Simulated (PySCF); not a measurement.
This PySCF input asks for the NMR shieldings of SMILES [F][Ge@@H]([CH2]C)[GeH2][NH]C, C3H12FGe2N; the geometry comes from GFN2-xTB.

```python
import basis_set_exchange as bse
import numpy as np
from pyscf import gto, dft
from pyscf.prop import nmr

atoms = """
C     2.439822    0.735707   -0.069919
C     1.730354    0.525753    1.260566
Ge    0.393529   -0.957437    1.120196
F     1.398813   -2.418708    1.334819
Ge   -0.743709   -1.261111   -0.996042
N    -1.704737    0.262998   -1.299559
C    -2.599152    0.817432   -0.295867
H     1.723047    1.008049   -0.845751
H     2.943431   -0.180395   -0.376336
H     3.184047    1.527243    0.005306
H     1.226146    1.441500    1.569492
H     2.448571    0.264760    2.038071
H    -0.448124   -1.112696    2.400572
H     0.154934   -1.329634   -2.211041
H    -1.565672   -2.553125   -1.040242
H    -2.128491    0.318277   -2.216401
H    -2.104705    0.765764    0.676485
H    -2.802264    1.866199   -0.521620
H    -3.555643    0.288673   -0.221746
"""
names = dict.fromkeys(["C", "Ge", "F", "N", "H"], "pcSseg-1")
basis = {el: gto.basis.parse(bse.get_basis(n, elements=[el], fmt="nwchem")) for el, n in names.items()}
mol = gto.M(atom=atoms, basis=basis, charge=0, verbose=0)
mf = dft.RKS(mol, xc="PBE0")
mf.grids.level = 2
mf.grids.alignment = dft.numint.BLKSIZE   # the property module wants whole blocks of grid points
mf.conv_tol = 1e-9
mf.kernel()

calc = nmr.RKS(mf)   # GIAO
C = mf.mo_coeff
Co = C[:, mf.mo_occ > 0]
resp = mf.gen_response(singlet=True, hermi=2)
def vind(x):   # induced exchange potential for any number of trial vectors
    d = np.einsum("pi,xij,qj->xpq", C, 2 * x.reshape(-1, C.shape[1], Co.shape[1]), Co, optimize=True)
    return np.einsum("xpq,pi,qj->xij", resp(d - d.transpose(0, 2, 1)), C, Co, optimize=True).ravel()
mo1, _ = nmr.rhf.solve_mo1(calc, with_cphf=vind)
sigma = calc.kernel(mo1)
for i, s in enumerate(sigma):   # ppm
    w = np.linalg.eigvalsh((s + s.T) / 2)
    print("%2d %-2s iso %8.1f  s11 %8.1f  s22 %8.1f  s33 %8.1f" % (i, mol.atom_pure_symbol(i), w.mean(), *w))
```

Task: What does it print?

Result: 
```
 0 C  iso    174.5  s11    164.0  s22    174.3  s33    185.2
 1 C  iso    165.8  s11    152.9  s22    166.2  s33    178.2
 2 Ge iso   1235.6  s11   1070.0  s22   1227.2  s33   1409.7
 3 F  iso    433.3  s11    366.7  s22    436.8  s33    496.6
 4 Ge iso   1462.2  s11   1314.8  s22   1398.1  s33   1673.6
 5 N  iso    257.3  s11    216.7  s22    243.8  s33    311.3
 6 C  iso    147.1  s11    126.8  s22    131.4  s33    183.2
 7 H  iso     30.2  s11     24.5  s22     30.9  s33     35.2
 8 H  iso     30.1  s11     25.7  s22     29.0  s33     35.6
 9 H  iso     30.1  s11     24.7  s22     27.2  s33     38.5
10 H  iso     30.4  s11     26.3  s22     28.2  s33     36.7
11 H  iso     30.0  s11     25.2  s22     28.1  s33     36.8
12 H  iso     25.1  s11     18.7  s22     21.0  s33     35.6
13 H  iso     26.8  s11     21.3  s22     21.7  s33     37.3
14 H  iso     26.4  s11     19.2  s22     21.6  s33     38.3
15 H  iso     32.3  s11     21.3  s22     30.8  s33     44.9
16 H  iso     29.7  s11     24.3  s22     30.4  s33     34.4
17 H  iso     28.6  s11     23.8  s22     25.7  s33     36.1
18 H  iso     28.7  s11     23.8  s22     25.9  s33     36.3
```

These numbers come from an equivalent density-fitted implementation of the same equations, which agrees with the script to about 0.01 ppm for H and up to a few tenths of a ppm for heavy atoms, so last digits may differ.

Relativistic effects, spin–orbit coupling among them, are left out; they matter for Ge and for the light atoms bonded to it.

Size and cost of the density-fitted run: 227 basis functions, 100 s wall time on 1 thread of an Arm Neoverse N1, shared host; peak memory 0.96 GiB.
